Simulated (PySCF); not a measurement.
Job file and geometry (Å, from GFN2-xTB) of an NMR shielding run on SMILES [C@H](C)([SeH])[C@@H]1CC[SiH2]1, C$_{5}$H$_{12}$SeSi, GIAO PBE0/pcSseg-1 NMR shielding, non-relativistic, gas phase in PySCF 2.14.0, density-fitted response routines; density fitting, a coarse starting grid and PySCF grid level 2 are the driver's defaults:

```
$ OMP_NUM_THREADS=1 python probes_run.py task.json out

{"job": {"kind": "nmr", "xc": "PBE0", "basis": "pcSseg-1"}, "charge": 0, "multiplicity": 1}
C      1.770809     0.130637    -1.530543
C      1.036450    -0.597387    -0.421111
Se     2.366621    -1.366676     0.884610
C      0.029081     0.272469     0.284460
C     -0.828218    -0.429102     1.357797
C     -2.229326     0.079835     0.961528
Si    -1.558469     0.780822    -0.681080
H      1.056913     0.463568    -2.283284
H      2.288760     1.004684    -1.138308
H      2.501734    -0.520570    -2.005232
H      0.555641    -1.499362    -0.813894
H      2.873560    -0.078469     1.304037
H      0.545724     1.138490     0.708330
H     -0.757192    -1.511892     1.252383
H     -0.540571    -0.174657     2.377315
H     -2.982946    -0.702702     0.913588
H     -2.595334     0.837744     1.651569
H     -1.710410     2.207165    -0.958640
H     -1.832630    -0.025346    -1.870987
```

Problem. What does the program print?

Solution. 
```
coarse grid: 69312 points
cycle   1  E = -2887.7741898310  dE = -3.979e-01  |g| = 7.679e-01  |ddm| = 3.947e+00
cycle   2  E = -2887.7544527880  dE =  1.974e-02  |g| = 6.210e-01  |ddm| = 9.618e-01
cycle   3  E = -2887.8252643939  dE = -7.081e-02  |g| = 1.848e-01  |ddm| = 7.340e-01
cycle   4  E = -2887.8342090125  dE = -8.945e-03  |g| = 4.085e-02  |ddm| = 2.269e-01
cycle   5  E = -2887.8345755219  dE = -3.665e-04  |g| = 1.383e-02  |ddm| = 4.891e-02
cycle   6  E = -2887.8346185555  dE = -4.303e-05  |g| = 2.585e-03  |ddm| = 1.338e-02
cycle   7  E = -2887.8346199343  dE = -1.379e-06  |g| = 9.520e-04  |ddm| = 3.249e-03
final grid: 145504 points
cycle   8  E = -2887.8346429673  dE =  1.562e-07  |g| = 1.324e-03  |ddm| = 2.967e-03
cycle   9  E = -2887.8346424228  dE =  5.445e-07  |g| = 1.958e-03  |ddm| = 3.182e-03
cycle  10  E = -2887.8346434341  dE = -1.011e-06  |g| = 1.656e-04  |ddm| = 1.933e-03
cycle  11  E = -2887.8346434401  dE = -6.019e-09  |g| = 1.811e-05  |ddm| = 1.454e-04
cycle  12  E = -2887.8346434402  dE = -7.822e-11  |g| = 4.791e-06  |ddm| = 2.419e-05
converged SCF energy = -2887.8346434402

GIAO shielding tensors (ppm)
atom      isotropic    diamagn.    paramagn.     s11        s22        s33       span
  0 C      156.759     246.395     -89.636    137.407    148.292    184.579     47.172
  1 C      130.698     243.487    -112.790    108.667    136.200    147.225     38.558
  2 Se    1653.201    2999.180   -1345.978   1224.672   1420.094   2314.838   1090.167
  3 C      144.135     251.805    -107.670    118.913    146.890    166.602     47.689
  4 C      154.157     248.451     -94.294    135.111    150.261    177.097     41.986
  5 C      183.674     253.987     -70.314    169.436    179.037    202.548     33.111
  6 Si     382.068     880.637    -498.570    344.492    373.879    427.832     83.341
  7 H       30.264      30.129       0.134     24.844     28.926     37.021     12.178
  8 H       30.576      30.422       0.154     27.436     28.806     35.487      8.050
  9 H       29.742      29.071       0.672     24.820     28.145     36.263     11.443
 10 H       29.101      31.765      -2.664     25.832     27.566     33.905      8.073
 11 H       30.464      31.389      -0.925     22.480     27.574     41.338     18.859
 12 H       29.928      34.061      -4.133     27.170     30.739     31.875      4.705
 13 H       29.513      31.985      -2.473     24.432     31.768     32.338      7.905
 14 H       28.913      31.229      -2.316     23.645     29.159     33.936     10.291
 15 H       30.480      29.789       0.691     25.944     27.402     38.096     12.152
 16 H       30.343      30.115       0.228     26.423     27.518     37.089     10.666
 17 H       26.932      29.759      -2.827     23.885     24.561     32.348      8.463
 18 H       27.190      29.942      -2.752     24.300     25.895     31.376      7.076
```

Relativistic effects, spin–orbit coupling among them, are left out; they matter for Se and for the light atoms bonded to it.

Size and cost of the density-fitted run: 210 basis functions, 79 s wall time on 1 thread of an Arm Neoverse N1, shared host; peak memory 1 GiB.
